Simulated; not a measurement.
Reactions of C₃H₁₁BSi, SMILES `CBCC[SiH3]`.

Computed with an electronic-structure code on PBE0-D4/def2-TZVP structures; ΔE is electronic, products minus reactants. CCSD(T)/CBS is the MP2 limit (def2-TZVPP, def2-QZVPP) plus CCSD(T) − MP2 in def2-TZVPP, frozen cores. This one scheme is used for every species, atoms too. For atomizations the MP2-based limit and the directly extrapolated one differ by several kJ/mol either way, and by 10 to 25 for some Ge, Se and Sn compounds, so smaller differences from it don't rank the levels. DFT in def2-TZVPP. B3LYP here is the variant with VWN-RPA as its local correlation; programs differ in this. Open shells (•) are unrestricted, without spin–orbit coupling. Spin–orbit coupling would lower the free atoms: a little for B, C, Si. Elements past krypton have def2 core potentials. Bonds to Br, In, Te are less sure, by a few kJ/mol each and by 10 to 20 or more in all where they break to atoms, as the def2 sets lack core-valence functions. Scalar relativity is left out up to krypton. One conformer a species, not always the lowest.

```csv
reaction,HF/CBS(def2) (eV),B3LYP-D4 (eV),r2SCAN-D4 (eV),CCSD(T)/CBS(def2) (eV)
`CBCC[SiH3]` + acetic acid → `CBOC(C)=O` + `CC[SiH3]`,-1.33,-1.21,-1.15,-1.17
`CBCC[SiH3]` + H₂ → `CBCC` + SiH₄,-0.61,-0.35,-0.30,-0.30
`CBCC[SiH3]` + `NC[TeH]` → `CNC[TeH]` + `BCC[SiH3]`,0.76,0.80,0.84,0.80
`CBCC[SiH3]` + `NC[SiH2]S` → `NC[SiH2]S[SiH3]` + `CBCC`,-0.70,-0.77,-0.79,-0.74
`CBCC[SiH3]` + HBr → `[SiH3]CCBr` + `BC`,0.40,0.49,0.55,0.52
`CBCC[SiH3]` + `CCl` → `CBCCCl` + `C[SiH3]`,-0.26,-0.24,-0.26,-0.23
`CBCC[SiH3]` + `CC=N` → `C/C=N/C[SiH3]` + `CBC`,0.00,-0.02,0.00,0.07
`CBCC[SiH3]` + `[OH][InH][Cl]` → `[SiH3][O][InH][Cl]` + `CBCC`,-1.44,-1.15,-1.11,-1.14
`CBCC[SiH3]` + `O=CO` → `CBOC=O` + `CC[SiH3]`,-1.34,-1.18,-1.13,-1.15
`CBCC[SiH3]` → B• + 3 C• + 11 H• + Si•,46.97,60.72,60.78,60.49
```

Largest T1 diagnostic: 0.016, for `O=CO`.

Wall times of runs on species here (2 to 16 atoms): PBE0-D4/def2-TZVPP single point (25 runs), 0.05 to 3.1 s each on 2 to 4 threads, plus one NVIDIA H100 GPU for one of the runs; PBE0-D4/def2-TZVP vibrational analysis (22 runs), 0.15 s to 3.2 min each on 2 to 4 threads. They ran on various AMD EPYC, Arm Neoverse and Intel Xeon processors (where recorded). Some hosts and some GPUs were shared with other jobs. The program was a development build.
